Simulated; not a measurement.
Q: Species: Cf7+. Configuration: [Rn] 5f5 (the NIST ground configuration). All-electron calculation, scalar-relativistic Kohn-Sham, r2SCAN, spin-polarised, spherical densities, finite nucleus; open shells are filled with parallel spins first (spin-orbit coupling, left out, can overturn this in heavy ions); meta-GGA in the generalised Kohn-Sham scheme; Fermi nuclear charge, rms radius 5.84 fm (estimated from 0.836 A^(1/3) + 0.57 fm). Program: a radial shooting solver on a logarithmic mesh with Libxc functionals. Some entries of the table are withheld. Estimate them.

| orbital | occ. | eigenvalue (Ry) | r(max) (bohr) |
|---|---|---|---|
| 1s down | 1 | -9976.791 | 0.007210 |
| 1s up | 1 | -9976.790 | 0.007210 |
| 2s down | 1 | -1921.522 | 0.04368 |
| 2s up | 1 | -1921.522 | 0.04368 |
| 2p up | 3 | -1560.105 | 0.03806 |
| 2p down | 3 | -1560.104 | 0.03806 |
| 3s up | 1 | -502.1919 | 0.1241 |
| 3s down | 1 | -502.1030 | 0.1241 |
| 3p up | 3 | -403.0328 | 0.1285 |
| 3p down | 3 | -402.9384 | 0.1285 |
| 3d up | 5 | -324.9289 | 0.1055 |
| 3d down | 5 | -324.8567 | 0.1055 |
| 4s up | 1 | -139.1945 | 0.2756 |
| 4s down | 1 | -139.1549 | 0.2757 |
| 4p up | 3 | -106.7750 | 0.2974 |
| 4p down | 3 | -106.7510 | 0.2975 |
| 4d up | 5 | -76.88170 | 0.3000 |
| 4d down | 5 | -76.84985 | 0.3001 |
| 4f up | 7 | -46.34858 | 0.2579 |
| 4f down | 7 | -46.27611 | 0.2581 |
| 5s up | 1 | -38.05761 | 0.5648 |
| 5s down | 1 | -37.80922 | 0.5633 |
| 5p up | 3 | -27.75245 | 0.6292 |
| 5p down | 3 | -27.41544 | 0.6272 |
| 5d up | 5 | -17.49430 | (1) |
| 5d down | 5 | -17.10173 | (2) |
| 6s up | 1 | -11.33439 | (3) |
| 6s down | 1 | -11.06641 | (4) |
| 6p up | 3 | (5) | 1.337 |
| 6p down | 3 | (6) | 1.348 |
| 5f up | 5 | -7.81568 | 0.8296 |
| 5f down | 0 | -7.43539 | 0.8293 |

A: 
(1) 5d up r(max) (bohr): 0.6997
(2) 5d down r(max) (bohr): 0.6975
(3) 6s up r(max) (bohr): 1.149
(4) 6s down r(max) (bohr): 1.156
(5) 6p up eigenvalue (Ry): -8.40410
(6) 6p down eigenvalue (Ry): -8.22796

Timing: the run behind this took 0.3 s (wall time) on one thread (processor not recorded).
